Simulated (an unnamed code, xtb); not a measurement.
PBE against PBE0 for H6S2Si2 (SMILES [SiH3]S[SiH2]S), multiplicity 1. Each level is taken at its own relaxed geometries (xtb for GFN2-xTB; the unnamed code for the rest; where no basis is named, def2-TZVP; DFT functionals carry a dispersion term only where D3 is named).

The structure compared is the lowest at PBE0 among those that both levels reach and that pass the checks made (modes over 15 cm⁻¹, clear bonding, no singlet with degenerate open orbitals and, where defined, T1 under 0.022 for singlets or 0.03 for open shells and <S²> within 0.1 of the pure value). Its geometry at PBE0:

```xyz
10

Si    -0.8671     1.4270     0.6684
S     -1.0914     0.2543    -1.1140
Si     0.1533    -1.3889    -0.5743
S      2.1055    -0.8262     0.0800
H     -2.0736     2.2872     0.7404
H     -0.7985     0.5393     1.8566
H      0.3456     2.2771     0.6072
H      0.1972    -2.2420    -1.7852
H     -0.3944    -2.1351     0.5833
H      2.4232    -0.1927    -1.0624
```
Charge 0, spin multiplicity 1.

```tsv
quantity	GFN2-xTB	PBE	PBE0	PBE − PBE0
[SiH3]S[SiH2]S (C1) above [SiH3]S[SiH2]S (C1) [another conformation, H–S–Si–S torsions 89° against 59°] (kcal/mol)	-	1.0	1.1	-0.1
[SiH3]S[SiH2]S (C1) above [SiH3]S[SiH2]S (C1) [another conformation, S–Si–S–Si torsions 91° against 52°] (kcal/mol)	-	0.8	0.9	-0.1
[SiH3]S[SiH2]S (C1) above [SiH3]S[SiH2]S (C1) [another conformation, S–Si–S–Si torsions 150° against 52°] (kcal/mol)	-	0.9	0.9	0.0
mean Si–H bond (Å)	1.453	1.493	1.483	+0.010
mean S–H bond (Å)	1.325	1.355	1.344	+0.011
mean S–Si bond (Å)	2.150	2.152	2.137	+0.015
highest mode (cm⁻¹)	2464	2611	2706	-95
harmonic zero-point energy (kcal/mol)	32.56	33.09	34.25	-1.16
```

A dash: that level gave no like point that passes the checks.

Energy differences are electronic, without zero-point terms. The ab initio and DFT runs are restricted. Only some starts were tried; other isomers or loose complexes may lie lower. Modes are matched by rank, not by symmetry. 

PBE0 is itself an approximate functional, so these are differences between two approximations. Differences are taken before rounding.
Bonds are judged by distance (1.2 times the sum of covalent radii, 1.32 for bridging hydrogen, 1.5 where pieces are held stiffly; atoms across a flat four-ring of two O, N, S or halogen bridges, and doubly bridged s-block atoms, are not joined).
